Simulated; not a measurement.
All-electron atom: Th V in [Rn].

Calculated with a radial shooting solver on a logarithmic mesh with Libxc functionals: Dirac Kohn-Sham, PBE, spin-unpolarised, spherical densities, finite nucleus; Fermi nuclear charge, rms radius 5.7848 fm.

Energy parts (Ry):
total: -53039.4645
kinetic: 64139.1316
electron-nucleus: -135904.3342
Hartree: 19642.4370
exchange-correlation: -916.6988

Orbitals (lengths in bohr, moments of r in powers of bohr; <r^-3> diverges for s and p1/2; r(90%) holds 90 % of the orbital's charge):
| orbital | occ. | eigenvalue (Ry) | <r^-3> | r(90%) | <r^2> | <1/r> |
|---|---|---|---|---|---|---|
| 1s1/2 | 2 | -8062.634 | - | 0.0261 | 0.0002787 | 117.8 |
| 2s1/2 | 2 | -1495.601 | - | 0.0924 | 0.004121 | 29.65 |
| 2p1/2 | 2 | -1442.535 | - | 0.0801 | 0.002849 | 29.63 |
| 2p3/2 | 4 | -1190.248 | 32620 | 0.0933 | 0.004017 | 22.22 |
| 3s1/2 | 2 | -376.6155 | - | 0.225 | 0.02664 | 10.82 |
| 3p1/2 | 2 | -352.2094 | - | 0.216 | 0.02397 | 10.73 |
| 3p3/2 | 4 | -294.4290 | 8014 | 0.241 | 0.03013 | 8.776 |
| 3d3/2 | 4 | -254.9703 | 1422 | 0.216 | 0.02268 | 8.678 |
| 3d5/2 | 6 | -243.1106 | 1108 | 0.223 | 0.02432 | 8.274 |
| 4s1/2 | 2 | -96.49872 | - | 0.475 | 0.1243 | 4.631 |
| 4p1/2 | 2 | -85.52191 | - | 0.479 | 0.1243 | 4.524 |
| 4p3/2 | 4 | -70.63059 | 2086 | 0.529 | 0.1524 | 3.851 |
| 4d3/2 | 4 | -52.92318 | 345.2 | 0.540 | 0.1530 | 3.668 |
| 4d5/2 | 6 | -50.16792 | 262.0 | 0.556 | 0.1621 | 3.526 |
| 4f5/2 | 6 | -26.94469 | 63.49 | 0.572 | 0.1588 | 3.248 |
| 4f7/2 | 8 | -26.24221 | 59.58 | 0.580 | 0.1635 | 3.195 |
| 5s1/2 | 2 | -23.13576 | - | 0.986 | 0.5450 | 2.035 |
| 5p1/2 | 2 | -18.94776 | - | 1.04 | 0.5960 | 1.924 |
| 5p3/2 | 4 | -15.53396 | 476.6 | 1.15 | 0.7314 | 1.678 |
| 5d3/2 | 4 | -9.37788 | 64.18 | 1.33 | 0.9452 | 1.454 |
| 5d5/2 | 6 | -8.87423 | 48.12 | 1.37 | 1.004 | 1.403 |
| 6s1/2 | 2 | -5.73282 | - | 2.15 | 2.572 | 0.8735 |
| 6p1/2 | 2 | -4.49649 | - | 2.38 | 3.140 | 0.7832 |
| 6p3/2 | 4 | -3.87822 | 85.52 | 2.65 | 3.874 | 0.6918 |

The highest occupied level is 6p3/2 at -52.766 eV. The density falls to 0.001 e/bohr^3 at r = 3.50 bohr.

The calculation behind this took 0.21 s of wall time on one thread (processor not recorded).
